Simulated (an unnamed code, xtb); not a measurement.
Isomers of CH4B2Br− in order of energy

3 gas-phase structures of CH4B2Br−, found in a search over its isomers (lower ones may exist). Each was relaxed with GFN2-xTB; where two conformers were screened, the lower at r2SCAN-D4/def2-SVPD is listed:

A. `[BH2-]=CBBr`, a singlet
B. `B=C[BH2-]Br`, a singlet
C. `BC(=[BH2-])Br`, a singlet

Which do you expect lowest at r2SCAN-D4/def2-SVPD, and how would the others follow?

Calculated order at r2SCAN-D4/def2-SVPD: A (0.0), B (30.1), C (31.2) kcal/mol.

Energies above the lowest of each column, in kcal/mol:

| structure | GFN2-xTB | HF/STO-3G | r2SCAN-D4/def2-SVPD |
| --- | --- | --- | --- |
| A | 0.0 | 0.0 | 0.0 |
| B | 18.8 | 38.1 | 30.1 |
| C | 24.4 | 26.8 | 31.2 |

Every level run on A puts it lowest or level with the lowest. Flexible structures stand in one conformer each, not always the lowest. Frequencies (PBE0-D3(BJ)/def2-SVPD) were run for A alone.

Programs: unnamed code, xtb 6.7.1.

Wall time of the runs with 8 atoms in the input: unnamed code (14 runs), 0.68 s to 8.3 min each. They ran on 2 threads of AMD EPYC (Zen 3). The hosts were shared, so the times are rough. The unnamed code was a development build.
